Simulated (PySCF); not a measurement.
Cards and structures have been mixed up. Pair them.

Structures:
1. `C#CC(=S)C=C`
2. `Cc1cccc(C(=O)F)c1`
3. `C=CC(=[Se])OC`
4. `CC(C)(C)C(=O)O`
5. `O=C(C#CCCC)OC`

Card P (geometry PBE0-D3(BJ)/def2-SVP):
- Rotational constants A, B, C: 3.619, 2.664, 1.534 GHz
- Static isotropic polarisability (CAM-B3LYP/def2-SVPD): 87.4 au
- Point group: Cs
- Isotropic shieldings of nuclei other than C and H, by class (GIAO PBE0/pcSseg-1): -763 (1 S) ppm
- Strongest line among the 10 lowest singlet transitions (TDDFT CAM-B3LYP/def2-SVPD): S3 at 4.37 eV (284 nm, f = 0.319)

Card Q (geometry PBE0-D3(BJ)/def2-SVP):
* Rotational constants A, B, C: 4.622, 0.605, 0.550 GHz
* Static isotropic polarisability (CAM-B3LYP/def2-SVPD): 94.3 au
* Dipole moment (CAM-B3LYP/def2-SVPD): 2.24 D
* HOMO energy (CAM-B3LYP/def2-SVPD): -9.22 eV
* Strongest line among the 6 lowest singlet transitions (TDDFT CAM-B3LYP/def2-SVPD): S5 at 7.39 eV (168 nm, f = 0.129)

Card R (geometry PBE0-D3(BJ)/def2-SVP):
* Rotational constants A, B, C: 3.336, 2.389, 2.004 GHz
* Static isotropic polarisability (CAM-B3LYP/def2-SVPD): 68.1 au
* Lowest singlet excitation (TDDFT CAM-B3LYP/def2-SVPD): 5.86 eV (212 nm, f = 0.001)
* HOMO energy (CAM-B3LYP/def2-SVPD): -9.51 eV
* Lowest triplet excitation (Tamm–Dancoff) (TDA CAM-B3LYP/def2-SVPD): 5.34 eV
* 13C chemical shifts (computed TMS as zero) by class (GIAO PBE0/pcSseg-1): 182.2 (1 C), 38.2 (1 C), 28.8 (3 C) ppm

Card S (geometry PBE0-D3(BJ)/def2-SVP):
- Rotational constants A, B, C: 2.551, 2.282, 1.214 GHz
- Static isotropic polarisability (CAM-B3LYP/def2-SVPD): 85.8 au
- Dipole moment (CAM-B3LYP/def2-SVPD): 2.15 D
- Isotropic shieldings of nuclei other than C and H, by class (GIAO PBE0/pcSseg-1): 44 (1 O), 858 (1 Se) ppm
- Strongest line among the 10 lowest singlet transitions (TDDFT CAM-B3LYP/def2-SVPD): S5 at 5.88 eV (211 nm, f = 0.210)
- Point group: Cs
- HOMO energy (CAM-B3LYP/def2-SVPD): -7.50 eV

Card T (geometry PBE0-D3(BJ)/def2-SVP):
- Rotational constants A, B, C: 2.644, 0.926, 0.689 GHz
- Static isotropic polarisability (CAM-B3LYP/def2-SVPD): 96.4 au
- Dipole moment (CAM-B3LYP/def2-SVPD): 4.26 D
- Point group: Cs
- HOMO energy (CAM-B3LYP/def2-SVPD): -8.84 eV
- Lowest singlet excitation (TDDFT CAM-B3LYP/def2-SVPD): 4.89 eV (253 nm, f = 0.036)

All species are isolated and taken at one optimised geometry, non-relativistic unless stated. Electronic properties by PySCF. NMR classes are plain means over equivalent atoms (diastereotopic ones count apart unless rotation or inversion swaps them), as if these changed places fast.

Which card belongs to which structure?

P = 1, Q = 5, R = 4, S = 3, T = 2. What ties each card to its structure:
- 1 (card P), C5H4S, monoisotopic mass 96.0 u, 6 heavy atoms: an asymmetric top with C = 1.534 GHz; polarisability 87.4 au for 50 electrons.
- 2 (card T), C8H7FO, monoisotopic mass 138.0 u, 10 heavy atoms: an asymmetric top with C = 0.689 GHz; polarisability 96.4 au for 72 electrons, the largest shown; dipole 4.26 D.
- 3 (card S), C4H6OSe, monoisotopic mass 150.0 u, 6 heavy atoms: an asymmetric top with C = 1.214 GHz; polarisability 85.8 au for 72 electrons; dipole 2.15 D.
- 4 (card R), C5H10O2, monoisotopic mass 102.1 u, 7 heavy atoms: 5 C in 3 classes; the least shielded carbon (182.2 ppm) is a carboxylic acid carbon; an asymmetric top with C = 2.004 GHz, the highest such constant on the cards; polarisability 68.1 au for 56 electrons, the smallest shown.
- 5 (card Q), C7H10O2, monoisotopic mass 126.1 u, 9 heavy atoms: an asymmetric top with C = 0.550 GHz, the lowest such constant on the cards; polarisability 94.3 au for 68 electrons; dipole 2.24 D.

Wall-clock times: PBE0/pcSseg-1 NMR shielding (3 runs, 10 to 17 atoms), 11 to 22 s each; PBE0-D3(BJ)/def2-SVP geometry optimisation (5 runs, 10 to 19 atoms), 22 s to 4.1 min each; TDDFT CAM-B3LYP/def2-SVPD (5 runs, 10 to 19 atoms), 76 s to 2.4 min each. They ran on one thread (processor not recorded). The times give a sense of scale, and aren't a controlled comparison.
